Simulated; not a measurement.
The same hydrolysis along the group C, Si, Ge, Sn.

Isolated molecules relaxed with PBE0-D4/def2-TZVP; ΔE leaves out vibrations. CBS: MP2 limit from def2 TZ/QZ plus the TZ coupled-cluster correction, frozen cores. This one scheme is used for every species. DFT in def2-TZVPP. Elements past krypton have def2 core potentials. For Ge, Sn outer-core shells are correlated without core-valence functions, which leaves a few kJ/mol of doubt a bond. Scalar relativity is left out up to krypton. Each species was taken in one conformer, which may not be the lowest.

| reaction | ωB97X-V (kJ/mol) |
| --- | --- |
| `OC(O)(F)Cl` + H₂O → `OC(O)(O)Cl` + H–F | -11 |
| `O[Si](O)(F)Cl` + H₂O → `O[Si](O)(O)Cl` + H–F | 37 |
| `[OH][Ge]([OH])([F])[Cl]` + H₂O → `[OH][Ge]([OH])([OH])[Cl]` + H–F | 26 |
| `[OH][Sn]([OH])([F])[Cl]` + H₂O → `[OH][Sn]([OH])([OH])[Cl]` + H–F | 30 |

Q: Give the CCSD(T)/CBS values in the same order. (Best estimate.)

A: the program gave: -15, 36, 21, 24 kJ/mol.

Largest T1 diagnostic: 0.014, for `[OH][Sn]([OH])([F])[Cl]`.

Wall times of runs on species here: PBE0-D4/def2-TZVP vibrational analysis (7 runs), 0.8 s to 2.5 min each. They ran on 2 to 4 threads of various AMD EPYC and Arm Neoverse processors (where recorded). Some shared hosts; development build.
